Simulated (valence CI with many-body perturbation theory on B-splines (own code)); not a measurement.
## Md³⁷⁺: calculated level list

Method: valence CI with perturbative core correlation (CI+MBPT): four valence electrons over a frozen Dirac-Fock core [Kr] 4d10 4f14, a basis of 9 s, 9 p, 8 d, 6 f, 3 g, 1 h functions for each j, with the one-electron correlation potential Σ1, the two-electron term Σ2, the three-electron term Σ3, Breit, model QED; selected CI, second order for the rest, scaled by the run's own slope (own B-spline code, finite nucleus).

No measured spectrum was set against this ion. As an estimate, large intervals hold to a few tenths of a per cent, small ones and those within an open d or f shell to about a per cent. The list stops below the first excitations out of the core.

Levels 1 to 5 of 5, with energies above the lowest level, (5s^2 5p1/2^2) J=0. "Leading %" is the weight of the configuration and term that name the level; weights of strongly mixed levels are sums over their largest components and can fall short, so below about 35 % the name and the second component can differ from the true leading terms, or belong to a minority configuration. In the jj column 3d3/2^4 stands for four electrons in 3d with j = 3/2. Lifetimes count E1, E2, E3, M1 and M2 decay at the calculated energies, and are blank where another channel may lead or the interval is too uncertain; long ones can be off by a factor of two.

```
No.  Configuration  Term  J  E (cm⁻¹)  Leading %  Lifetime  Second component                Leading jj
  1         5s²5p²    ³P  0         0         68              31 % 5s²5p² ¹S      5s^2 5p1/2^2 (100 %)
  2         5s²5p²    ³P  1   1043500        100   78.2 ns                    5s^2 5p1/2 5p3/2 (100 %)
  3         5s²5p²    ¹D  2   1068000         65    404 ns    35 % 5s²5p² ³P  5s^2 5p1/2 5p3/2 (100 %)
  4          5s5p³   ³P°  2   1738700         47   32.5 ps    27 % 5s5p³ ⁵S°   5s 5p1/2^2 5p3/2 (98 %)
  5          5s5p³   ³D°  1   1820400         32   1.14 ps    29 % 5s5p³ ¹P°   5s 5p1/2^2 5p3/2 (96 %)
```

The ionisation energy to 5s²5p ²P°1/2 of the next ion comes out as 1453.6 eV (NIST: 1430 ± 70 eV (theoretical)). All 5 levels together are meant to be complete up to 2110900 cm⁻¹.

The calculation behind this took 89 s of wall time on one thread of Arm Neoverse V1. The host was shared, so the time is rough.
